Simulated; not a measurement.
C3H7B can be A, `BC(=C)C`, or B, `BC1CC1`.

Calculated with an electronic-structure code (gas phase, PBE0-D4/def2-TZVP geometries, no zero-point term in ΔE). CBS: MP2 limit from def2 TZ/QZ plus the TZ coupled-cluster correction, frozen cores. Functionals use def2-TZVPP.

Which isomer does CCSD(T)/CBS put lower? Give the gap. (Best estimate.)

The calculation gave: A, by 23.1 kJ/mol.

Give E(B) − E(A) in kJ/mol with CCSD/def2-TZVPP, HF/def2-TZVPP, r2SCAN-D4, LDA (SPW92), MP2/def2-TZVPP, ωB97M-V, PBE-D4. (Estimate.)

The calculation gave: CCSD/def2-TZVPP 21.8, HF/def2-TZVPP 36.0, r2SCAN-D4 12.9, LDA (SPW92) -2.8, MP2/def2-TZVPP 11.4, ωB97M-V 15.4, PBE-D4 12.7. The order is the other way round with LDA (SPW92).

Does the order hold for the free energy at 298.15 K (harmonic terms from PBE0-D4)? (An estimate is asked.)

The program gave: Yes: G(B) − G(A) = +29.2 kJ/mol.

Largest T1 diagnostic: 0.010.

From PBE to PBE0 (25 % exact exchange), in def2-TZVPP and without D4, E(B) − E(A) moves by −5.5 kJ/mol. In def2-TZVPP, CCSD(T) changes the Hartree–Fock value by −13.3 kJ/mol (the triples alone add +0.9 kJ/mol) and MP2 changes it by −24.6 kJ/mol.

Wall-clock times of runs on species here (11 atoms): PBE0-D4/def2-TZVPP single point (2 runs), 2.5 to 3.2 s each; PBE0-D4/def2-TZVP vibrational analysis (2 runs), 2 to 2.6 min each. They ran on 2 threads of Arm Neoverse V1 or Arm Neoverse V2. The hosts were shared, and the program was a development build.
